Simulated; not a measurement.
Reaction (formal exchange of groups at the Si–Cl bond): `[OH][GeH2][NH][SiH](O)Cl` + `C=C=CCO` → `[OH][GeH2][NH][SiH](O)O` + `C=C=CCCl`

Program: an electronic-structure code. Geometries: PBE0-D4/def2-TZVP. ΔE: electronic, gas phase. CBS: MP2 limit from def2 TZ/QZ plus the TZ coupled-cluster correction, frozen cores. DFT in def2-TZVPP. B3LYP here is the variant with VWN-RPA as its local correlation; programs differ in this. For Ge outer-core shells are correlated without core-valence functions, which leaves a few kJ/mol of doubt a bond. Scalar relativity is left out up to krypton. One conformer a species, not always the lowest.

```json
{"level": "PBE-D4", "ΔE (kJ/mol)": "-22.0", "difference from CCSD(T)/CBS": "8.3"}
{"level": "r2SCAN-D4", "ΔE (kJ/mol)": "-25.9", "difference from CCSD(T)/CBS": "4.4"}
{"level": "PBE0-D4", "ΔE (kJ/mol)": "-21.8", "difference from CCSD(T)/CBS": "8.5"}
{"level": "B3LYP-D4", "ΔE (kJ/mol)": "-27.1", "difference from CCSD(T)/CBS": "3.2"}
{"level": "ωB97X-V", "ΔE (kJ/mol)": "-24.3", "difference from CCSD(T)/CBS": "6.0"}
{"level": "ωB97M-V", "ΔE (kJ/mol)": "-26.3", "difference from CCSD(T)/CBS": "4.0"}
{"level": "B2PLYP", "ΔE (kJ/mol)": "-29.9", "difference from CCSD(T)/CBS": "0.4"}
{"level": "PBE", "ΔE (kJ/mol)": "-22.2", "difference from CCSD(T)/CBS": "8.1"}
{"level": "r2SCAN", "ΔE (kJ/mol)": "-26.0", "difference from CCSD(T)/CBS": "4.3"}
{"level": "PBE0", "ΔE (kJ/mol)": "-22.1", "difference from CCSD(T)/CBS": "8.2"}
{"level": "B3LYP", "ΔE (kJ/mol)": "-27.5", "difference from CCSD(T)/CBS": "2.8"}
{"level": "HF/def2-TZVPP", "ΔE (kJ/mol)": "-25.4", "difference from CCSD(T)/CBS": "4.9"}
{"level": "MP2/def2-TZVPP", "ΔE (kJ/mol)": "-32.7", "difference from CCSD(T)/CBS": "-2.4"}
{"level": "SCS-MP2/def2-TZVPP", "ΔE (kJ/mol)": "-32.6", "difference from CCSD(T)/CBS": "-2.3"}
{"level": "CCSD/def2-TZVPP", "ΔE (kJ/mol)": "-29.7", "difference from CCSD(T)/CBS": "0.6"}
{"level": "CCSD(T)/def2-TZVPP", "ΔE (kJ/mol)": "-30.4", "difference from CCSD(T)/CBS": "-0.1"}
{"level": "HF/def2-QZVPP", "ΔE (kJ/mol)": "-26.1", "difference from CCSD(T)/CBS": "4.2"}
{"level": "MP2/def2-QZVPP", "ΔE (kJ/mol)": "-32.9", "difference from CCSD(T)/CBS": "-2.6"}
{"level": "SCS-MP2/def2-QZVPP", "ΔE (kJ/mol)": "-32.6", "difference from CCSD(T)/CBS": "-2.3"}
{"level": "HF/CBS(def2)", "ΔE (kJ/mol)": "-26.2", "difference from CCSD(T)/CBS": "4.1"}
{"level": "MP2/CBS(def2)", "ΔE (kJ/mol)": "-32.6", "difference from CCSD(T)/CBS": "-2.3"}
{"level": "CCSD/CBS(def2)", "ΔE (kJ/mol)": "-29.6", "difference from CCSD(T)/CBS": "0.7"}
{"level": "CCSD(T)/CBS", "ΔE (kJ/mol)": "-30.3", "difference from CCSD(T)/CBS": "0"}
```

Largest T1 diagnostic among the species: 0.012.

In def2-TZVPP, CCSD(T) changes the Hartree–Fock value by −5.0 kJ/mol (the triples alone add −0.7 kJ/mol) and MP2 changes it by −7.3 kJ/mol.

CCSD(T)/CBS has its own doubt, a few kJ/mol and more with outer-core shells, so smaller differences from it don't rank the levels.

Wall-clock times of runs on species here (10 to 13 atoms): PBE0-D4/def2-TZVPP single point (4 runs), 1.7 to 12 s each on 2 to 4 threads, plus one NVIDIA H100 GPU for 2 of the runs; B3LYP-D4/def2-TZVPP single point (4 runs), 2.8 to 7.5 s each on 2 to 4 threads, plus one NVIDIA H100 GPU for 2 of the runs; B97M-V/def2-TZVPP single point, 5.5 s on 4 threads; wB97M-V/def2-TZVPP single point (4 runs), 4 to 9 s each on 2 to 4 threads, plus one NVIDIA H100 GPU for 2 of the runs; PBE0-D4/def2-TZVP relaxation (4 runs), 19 to 64 s each on 2 to 4 threads, plus one NVIDIA H100 GPU for 2 of the runs; PBE0-D4/def2-TZVP vibrational analysis, 92 s on 4 threads. They ran on AMD EPYC 7R13 or Arm Neoverse V1 (where recorded). Some hosts and some GPUs were shared, so the times are rough. The program was a development build.
